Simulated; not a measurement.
Values are calculated unless marked as measured or tabulated.
Sr III, configuration [Ar] 3d10 4s1 4p6 5s1 (not the ground configuration).

Level of theory: scalar-relativistic Kohn-Sham, PBE, spin-polarised, spherical densities, point nucleus; open shells are filled with parallel spins first (spin-orbit coupling, left out, can overturn this in heavy ions) (a radial shooting solver on a logarithmic mesh with Libxc functionals).

Energy parts (hartree):
part                       energy
total                 -3177.31022
kinetic                3258.33308
electron-nucleus      -7623.65189
Hartree                1292.24852
exchange-correlation   -104.23994

Orbitals (lengths in bohr, moments of r in powers of bohr; r(90%) holds 90 % of the orbital's charge):
| orbital | occ. | eigenvalue (hartree) | <1/r> | <r^4> | r(90%) |
|---|---|---|---|---|---|
| 1s up | 1 | -586.5490 | 39.00 | 0.00001103 | 0.0701 |
| 1s down | 1 | -586.5422 | 39.00 | 0.00001103 | 0.0701 |
| 2s up | 1 | -80.15485 | 8.703 | 0.002122 | 0.267 |
| 2s down | 1 | -80.15007 | 8.703 | 0.002122 | 0.267 |
| 2p up | 3 | -71.31603 | 8.497 | 0.001528 | 0.245 |
| 2p down | 3 | -71.31102 | 8.497 | 0.001528 | 0.245 |
| 3s up | 1 | -13.10776 | 2.918 | 0.1210 | 0.729 |
| 3s down | 1 | -13.09911 | 2.919 | 0.1207 | 0.729 |
| 3p up | 3 | -10.25481 | 2.763 | 0.1396 | 0.757 |
| 3p down | 3 | -10.24551 | 2.764 | 0.1390 | 0.756 |
| 3d up | 5 | -5.54521 | 2.509 | 0.1853 | 0.806 |
| 3d down | 5 | -5.53459 | 2.512 | 0.1833 | 0.804 |
| 4s up | 1 | -2.27067 | 1.015 | 5.975 | 1.93 |
| 4s down | 0 | -2.22016 | 1.013 | 6.039 | 1.94 |
| 4p up | 3 | -1.57689 | 0.8876 | 10.33 | 2.22 |
| 4p down | 3 | -1.52931 | 0.8840 | 10.48 | 2.22 |
| 4d up | 0 | -0.64993 | 0.6001 | 55.74 | 3.40 |
| 4d down | 0 | -0.60834 | 0.5986 | 54.20 | 3.38 |
| 5s up | 1 | -0.60280 | 0.3891 | 221.4 | 4.76 |
| 5s down | 0 | -0.55736 | 0.3958 | 209.8 | 4.69 |
| 5p up | 0 | -0.45045 | 0.3295 | 429.9 | 5.64 |

The highest occupied level is 5s up at -16.403 eV. The configuration is held as typed, so some empty levels lie below it. Spin moment in Bohr magnetons: 2. The density falls to 0.001 e/bohr^3 at r = 4.24 bohr. Summed over all electrons, <r^2> = 35.32 bohr^2, which gives a Langevin (diamagnetic) susceptibility term of -28 x 10^-6 cm^3/mol.

Cost: the calculation behind this took 0.29 s of wall time on one thread (processor not recorded).
